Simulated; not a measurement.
Consider the ligand exchange at the Al–N bond: `C/C=C\[NH][AlH2]` + HCl → `[AlH2][Cl]` + `C/C=C/N`.

Isolated molecules relaxed with PBE0-D4/def2-TZVP; ΔE leaves out vibrations. CCSD(T)/CBS adds triple-zeta CCSD(T) − MP2 to the extrapolated MP2 energy (def2 sets, frozen cores). This one scheme is used for every species. Double bonds are as drawn, so ΔE can hold a change between cis and trans. Functionals use def2-TZVPP. B3LYP here is the variant with VWN-RPA as its local correlation; programs differ in this. One conformer a species, not always the lowest.

`C/C=C\[NH][AlH2]`:

Cartesian coordinates in Å:
```
C 1.578 0.447 1.274
C 0.909 1.144 0.132
C -0.120 0.634 -0.550
N -0.717 -0.595 -0.313
Al -2.088 -1.342 -1.177
H 2.391 1.047 1.682
H 2.009 -0.516 0.974
H 0.883 0.245 2.098
H 1.273 2.120 -0.166
H -0.557 1.197 -1.370
H -0.286 -1.090 0.455
H -2.727 -0.526 -2.370
H -2.548 -2.766 -0.669
```

HCl:

```xyz
2

Cl   -0.592    0.203   -0.130
H     0.592   -0.203    0.130
```

`[AlH2][Cl]`:

Z-matrix (Å, degrees):
```
Al
Cl 1 2.097
H 1 1.575 2 117.5
H 1 1.575 2 117.5 3 -180.0
```

`C/C=C/N`:

Z-matrix (Å, degrees):
```
C
C 1 1.491
H 1 1.095 2 111.8
H 1 1.093 2 111.1 3 120.3
H 1 1.096 2 111.9 3 -119.6
C 2 1.332 1 123.9 3 -122.5
H 2 1.089 1 117.3 3 58.7
N 6 1.389 2 126.6 1 -174.5
H 6 1.088 2 119.6 1 1.1
H 8 1.009 6 114.6 2 -16.9
H 8 1.007 6 114.7 2 -147.8
```

Problem. Is it downhill or uphill in electronic energy at CCSD(T)/CBS, and by how much? (An estimate is asked.)

Solution. The calculation gave: Downhill: ΔE = -0.64 eV.

Problem. What do these levels give: B3LYP, CCSD/def2-TZVPP, CCSD(T)/def2-TZVPP, MP2/def2-QZVPP, SCS-MP2/def2-QZVPP, CCSD/CBS(def2)? (An estimate is asked.)

Solution. Computed: B3LYP -0.69, CCSD/def2-TZVPP -0.63, CCSD(T)/def2-TZVPP -0.60, MP2/def2-QZVPP -0.63, SCS-MP2/def2-QZVPP -0.64, CCSD/CBS(def2) -0.67 eV.

Largest T1 diagnostic among the species: 0.012.

The D4 term adds +0.07 eV with B3LYP and +0.04 eV with PBE0; it sums over pairs of atoms, weighted by their polarisabilities, and B3LYP, whose exchange is more repulsive, gets the larger term. From PBE to PBE0 (25 % exact exchange), in def2-TZVPP and without D4, ΔE moves by −0.04 eV. In def2-TZVPP, CCSD(T) changes the Hartree–Fock value by +0.24 eV (the triples alone add +0.03 eV) and MP2 changes it by +0.23 eV.

Wall-clock times of runs on species here (2 to 13 atoms): PBE0-D4/def2-TZVPP single point (4 runs), 0.2 to 3.6 s each; CCSD(T)/def2-QZVPP single point (2 runs), 0.95 to 4.3 s each; PBE0-D4/def2-TZVP vibrational analysis (3 runs), 1.5 s to 2.4 min each; PBE0-D4/def2-TZVP relaxation (4 runs), 0.65 to 30 s each; MP2/def2-QZVPP single point (2 runs), 30 to 44 s each; CCSD(T)/def2-TZVPP single point (4 runs), 0.25 s to 3.9 min each. They ran on 2 to 4 threads of Arm Neoverse V1 (where recorded). Some hosts were shared, and the program was a development build.
